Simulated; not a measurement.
`C[CH2][Al]([F])[F]` + H₂ → `[CH3][Al]([F])[F]` + CH₄ at 600 K and 1 bar (hydrogenolysis of a C–C bond).

Computed with an electronic-structure code on PBE0-D4/def2-TZVP structures; ΔE is electronic, products minus reactants. CBS: MP2 limit from def2 TZ/QZ plus the TZ coupled-cluster correction, frozen cores. This one scheme is used for every species. One conformer a species, not always the lowest.

| species | CCSD(T)/CBS energy (Eh) | H − E (kJ/mol) | S (J/(mol·K)) |
| --- | --- | --- | --- |
| `C[CH2][Al]([F])[F]` | -520.88510 | 242.5 | 439.6 |
| H₂ | -1.17544 | 43.9 | 150.8 |
| `[CH3][Al]([F])[F]` | -481.63134 | 154.1 | 396.0 |
| CH₄ | -40.46206 | 140.4 | 215.7 |

H − E and S are ideal-gas, rigid-rotor, harmonic terms from PBE0-D4/def2-TZVP, for one conformer and one mirror image of each species. The MP2-based limit puts H₂ 0.8 mEh under its directly extrapolated value; such offsets cancel only in part. 1 Eh = 2625.50 kJ/mol, R = 8.31446 J/(mol·K).

**Question.** By hand: ΔE, ΔH, ΔS and ΔG.

**Answer.** ΔE = (-481.63134) + (-40.46206) − (-520.88510) − (-1.17544) = -0.03286 Eh = -86.3 kJ/mol. Δ(H − E) = 154.1 + 140.4 − 242.5 − 43.9 = 8.1, so ΔH = -78.2 kJ/mol. ΔS = 396.0 + 215.7 − 439.6 − 150.8 = 21.3 J/(mol·K). ΔG = -78.2 − 600 × (21.3)/1000 = -91.0 kJ/mol.

**Question.** By hand: the equilibrium constant, and the temperature at which ΔG would vanish if ΔH and ΔS stayed fixed.

**Answer.** log₁₀ K = −ΔG/(RT ln 10) = 7.9. ΔH and −TΔS have one sign here, so there is no such temperature.

ΔH outweighs TΔS. A doubt of 5 kJ/mol in ΔE shifts log₁₀ K by 0.4 here. Other conformers and mirror images would add mixing entropy, several J/(mol·K) or more a flexible species. Modes under 60 cm⁻¹, often nearly free rotors, make the harmonic entropy too high. These are equilibria of isolated gas molecules and say nothing of rates. Largest T1 diagnostic: 0.012 (customary marks: 0.02 for closed shells, 0.045 for open ones).

Wall-clock times of runs on species here (2 to 10 atoms): PBE0-D4/def2-TZVP relaxation (4 runs), 0.15 to 16 s each; PBE0-D4/def2-TZVP vibrational analysis (4 runs), 0.15 to 89 s each. They ran on 2 to 4 threads of Arm Neoverse V2 (where recorded). Some hosts were shared, so the times are rough. The program was a development build.
